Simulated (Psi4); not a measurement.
Psi4 was given this input:
```
memory 2 GB

molecule {
0 1
Si   -0.14455069   -0.30873114   -0.17759945
C     1.44407506    0.39318333   -0.91772686
N    -1.26817076    0.97226702    0.02594522
F     0.12125852   -0.81327642    1.33234470
H    -0.60496721   -1.52175803   -0.85019225
H     1.29957394    0.71300355   -1.94486486
H     1.79651479    1.24991237   -0.35065422
H     2.23420189   -0.35149651   -0.91600640
H    -1.52337383    1.55104041   -0.75534691
H    -2.05682175    0.83605275    0.63709939
}

set {
  basis def2-svp
  freeze_core true
}

energy('fno-ccsd(t)')
print_variables()
```

Q: What is the computed total energy (FNO-CCSD(T)/def2-SVP in Psi4)?

A: -484.695505 Ha

Q: Estimate the coupled-cluster correlation energy (without the perturbative part) that FNO-CCSD(T)/def2-SVP returns for this input.

A: -0.6391 Eh

Q: What nuclear repulsion energy does FNO-CCSD(T)/def2-SVP give?

A: 181.4651 Eh

Q: Give the number of basis functions at the level FNO-CCSD(T)/def2-SVP.

A: 90

Q: What MP2 correlation energy does FNO-CCSD(T)/def2-SVP give?

A: -0.5986 Eh
